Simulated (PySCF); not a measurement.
Molfile (atoms numbered from 1):
```
C8H9NSi
     RDKit          3D

 19 18  0  0  0  0  0  0  0  0999 V2000
    3.8597    1.0479   -0.4900 C   0  0  0  0  0  0  0  0  0  0  0  0
    2.8781    0.3856   -0.2928 C   0  0  0  0  0  0  0  0  0  0  0  0
    1.7101   -0.3906   -0.0573 C   0  0  0  0  0  0  0  0  0  0  0  0
    1.8501   -1.6758    0.2833 C   0  0  0  0  0  0  0  0  0  0  0  0
    0.4109    0.2788   -0.2036 C   0  0  0  0  0  0  0  0  0  0  0  0
    0.3610    1.5609   -0.5755 C   0  0  0  0  0  0  0  0  0  0  0  0
   -1.1538   -0.7256    0.1513 Si  0  0  0  0  0  4  0  0  0  0  0  0
   -2.6753    0.4093   -0.1262 C   0  0  0  0  0  0  0  0  0  0  0  0
   -3.8670   -0.3371    0.1097 C   0  0  0  0  0  0  0  0  0  0  0  0
   -4.8076   -0.9595    0.3041 N   0  0  0  0  0  0  0  0  0  0  0  0
    4.7243    1.6173   -0.6616 H   0  0  0  0  0  0  0  0  0  0  0  0
    2.8261   -2.1207    0.3816 H   0  0  0  0  0  0  0  0  0  0  0  0
    1.0038   -2.3110    0.4721 H   0  0  0  0  0  0  0  0  0  0  0  0
    1.2548    2.1316   -0.7761 H   0  0  0  0  0  0  0  0  0  0  0  0
   -0.5699    2.0895   -0.6920 H   0  0  0  0  0  0  0  0  0  0  0  0
   -1.1833   -1.1768    1.5477 H   0  0  0  0  0  0  0  0  0  0  0  0
   -1.2733   -1.8596   -0.7728 H   0  0  0  0  0  0  0  0  0  0  0  0
   -2.6584    1.2604    0.5557 H   0  0  0  0  0  0  0  0  0  0  0  0
   -2.7001    0.7848   -1.1499 H   0  0  0  0  0  0  0  0  0  0  0  0
  1  2  3  0
  2  3  1  0
  3  4  2  0
  3  5  1  0
  5  6  2  0
  5  7  1  0
  7  8  1  0
  8  9  1  0
  9 10  3  0
  1 11  1  0
  4 12  1  0
  4 13  1  0
  6 14  1  0
  6 15  1  0
  7 16  1  0
  7 17  1  0
  8 18  1  0
  8 19  1  0
M  END
```

[PySCF 2.14: structure optimised with GFN2-xTB; σ from GIAO-PBE0/pcSseg-1; isolated molecule; equivalent nuclei averaged; relativity neglected; one conformer]

References, each an isolated molecule treated in the same way: 13C (σ = 186.93 ppm) against TMS.

Do the 13C shifts follow the atomic charges (in e)? Tabulate both.

Answers


```csv
atoms,hybridisation,δ (ppm),σ para (ppm),Hirshfeld,IAO,Mulliken,ESP-fitted
C5,sp2,146.2,-223,-0.09,-0.26,-0.45,-0.16
C6,sp2,141.2,-209,-0.08,-0.28,-0.08,-0.31
C3,sp2,138.8,-209,+0.01,+0.00,-0.33,+0.12
C4,sp2,134.4,-199,-0.07,-0.29,-0.05,-0.43
C9,sp,121.2,-190,+0.08,+0.14,+0.05,+0.44
C1,sp,90.9,-163,-0.10,-0.23,-0.36,-0.43
C2,sp,85.0,-146,-0.03,-0.02,+0.40,+0.04
C8,sp3,-4.4,-64,-0.13,-0.58,-0.55,-0.55
```

Correlation coefficients of δ with charge over these carbons: Hirshfeld +0.41, IAO +0.54, Mulliken +0.24, ESP-fitted +0.41; with the paramagnetic shielding -1.00. Among the 4 sp2 carbons alone: Hirshfeld -0.29, IAO -0.10, Mulliken -0.72, ESP-fitted +0.29. With so few points, grouped by hybridisation, these coefficients are fragile. Charge is one influence among several: hybridisation and low-lying excitations act through the paramagnetic term.

Shifts are as computed. Against solution values, carbons near 30 ppm lie about +3 ppm off and those near 130 ppm about +5 ppm. Of 1309 compounds with measured shifts, 239 miss one by over three times the rms of a fit or turn the order of signals round; such compounds aren't used in these exercises.

The PBE0/pcSseg-1 NMR shielding run behind this (19 atoms in its input) needed 81 s on one thread of Arm Neoverse N1, with a peak memory of 1 GiB. The host was shared, so the time is rough.
